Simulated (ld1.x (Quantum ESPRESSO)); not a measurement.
# Logarithmic derivatives: La, PAW

lanthanum (La), PAW, made with ld1.x (Quantum ESPRESSO) 7.5 (LDA (PZ), scalar-relativistic). Core [Kr] 4d10, reference 4f0 5s2 5p6 5d1 6s2 6p0. Waves: 5s (bound): rcut 2.00, rcutus 2.20 bohr; 6s (bound): rcut 2.00, rcutus 2.20 bohr; 5p (bound): rcut 2.90, rcutus 3.60 bohr; 6p (bound, empty): rcut 2.90, rcutus 3.60 bohr; 5d (bound): rcut 2.45, rcutus 2.80 bohr; 5d channel at 0.3 Ry: rcut 2.45, rcutus 2.80 bohr; 4f (bound, empty): rcut 0.70, rcutus 0.90 bohr; 4f channel at 0.05 Ry: rcut 0.70, rcutus 0.90 bohr. Local part: all-electron potential smoothed inside 1.20 bohr (lloc = -2). Core correction: Bessel-smoothed model core inside 0.65 bohr. Augmentation charge: PSQ, inside the norm-conserving radii.

The phase is arctan(r·u′/u) with u = r·R(r), unwrapped; energies in Ry, scanned from -5 to 5 Ry. A pole is an energy at which the radial function vanishes at the test radius. The pseudo phase is shifted by a multiple of π to meet the all-electron one at the reference energy, and phase errors are pseudo minus all-electron; the curves can meet again beyond the range given. Levels narrower than the energy grid can be missing from the lists of poles. Where the grid stepped over a known ghost or core level, its pole and its step of π were put in at the level’s energy. n/a: not evaluated, since a narrow level or a reset projector energy made the automatic matching unsafe.

Problem. For each channel, where are the poles, and over which energies does the pseudopotential scatter like the atom?

Solution.

```json
{"channel": "s", "radius (bohr)": "3.91", "reference energy (Ry)": "-0.28", "poles, all-electron": "0.83", "poles, pseudo": "-0.45, 0.83", "unbroken range about the reference energy with phases within 0.05 rad": "n/a", "phase error 1 Ry above the reference energy (rad)": "n/a"}
{"channel": "p", "radius (bohr)": "3.91", "reference energy (Ry)": "-0.10", "poles, all-electron": "-1.62, 1.58", "poles, pseudo": "-1.61, -0.58, 0.61", "unbroken range about the reference energy with phases within 0.05 rad": "-0.3 to 0.0", "phase error 1 Ry above the reference energy (rad)": "-0.322"}
{"channel": "d", "radius (bohr)": "3.91", "reference energy (Ry)": "-0.24", "poles, all-electron": "0.05, 3.01", "poles, pseudo": "0.05, 2.91", "unbroken range about the reference energy with phases within 0.05 rad": "below 3.7", "phase error 1 Ry above the reference energy (rad)": "+0.000"}
{"channel": "f", "radius (bohr)": "3.91", "reference energy (Ry)": "-0.34", "poles, all-electron": "-0.32, 1.85", "poles, pseudo": "-0.32, 1.85", "unbroken range about the reference energy with phases within 0.05 rad": "not even at the reference energy", "phase error 1 Ry above the reference energy (rad)": "+0.002"}
```

Note: ghost state, extra bound levels that the all-electron valence spectrum of the same l lacks: s at -6.1 eV (p not tested). A true bound ghost makes a file unfit for plane-wave use. Its overlap operator is not positive definite in a basis up to 400 Ry (lowest eigenvalue p -0.82), so the file is unfit for use: the generalised eigenproblem breaks down once the basis is large enough, and its test numbers describe a broken file.

Phases in the d channel:

| E (Ry) | all-electron | pseudo |
| --- | --- | --- |
| -5.00 | 1.454 | 1.454 |
| -4.48 | 1.448 | 1.448 |
| -3.96 | 1.439 | 1.439 |
| -3.44 | 1.429 | 1.429 |
| -2.92 | 1.416 | 1.416 |
| -2.40 | 1.399 | 1.399 |
| -1.88 | 1.373 | 1.373 |
| -1.36 | 1.329 | 1.329 |
| -0.84 | 1.221 | 1.221 |
| -0.32 | -0.194 | -0.191 |
| 0.20 | -1.663 | -1.663 |
| 0.72 | -1.899 | -1.899 |
| 1.24 | -2.809 | -2.818 |
| 1.76 | -4.358 | -4.366 |
| 2.28 | -4.596 | -4.603 |
| 2.80 | -4.686 | -4.697 |
| 3.32 | -4.746 | -4.769 |
| 3.84 | -4.807 | -4.878 |
| 4.36 | -4.902 | -5.800 |
| 4.88 | -5.220 | -7.688 |

The run behind this needed 3.8 s of wall time on one thread (processor not recorded).
